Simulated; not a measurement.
`BB(C)[SiH2]F` + `O[SiH](F)F` → `BB(C)O` + `F[SiH2][SiH](F)F`  (redistribution)

Computed with an electronic-structure code on PBE0-D4/def2-TZVP structures; ΔE is electronic, products minus reactants. CCSD(T)/CBS adds triple-zeta CCSD(T) − MP2 to the extrapolated MP2 energy (def2 sets, frozen cores). DFT in def2-TZVPP. Each species was taken in one conformer, which may not be the lowest.

```csv
level,ΔE (kJ/mol)
PBE-D4,12.4
r2SCAN-D4,24.7
PBE0-D4,15.2
ωB97X-V,13.1
B2PLYP,15.6
PBE0,13.8
HF/def2-TZVPP,15.1
CCSD/CBS(def2),18.4
```

**Question.** What does CCSD(T)/CBS give? (Estimate.)

**Answer.** Computed: +18.3 kJ/mol. The listed levels differ from it by -5.9, 6.4, -3.1, -5.2, -2.7, -4.5, -3.2, 0.1 kJ/mol.

Largest T1 diagnostic among the species: 0.013.

From PBE to PBE0 (25 % exact exchange), in def2-TZVPP and without D4, ΔE moves by +3.1 kJ/mol.

CCSD(T)/CBS has its own doubt, a few kJ/mol and more with outer-core shells, so smaller differences from it don't rank the levels.

Wall-clock times of runs on species here: CCSD(T)/def2-TZVPP single point (4 runs), 24 s to 2.3 min each. They ran on 2 to 4 threads of AMD EPYC 7B13 or Arm Neoverse V1 (where recorded). Some shared hosts; development build.
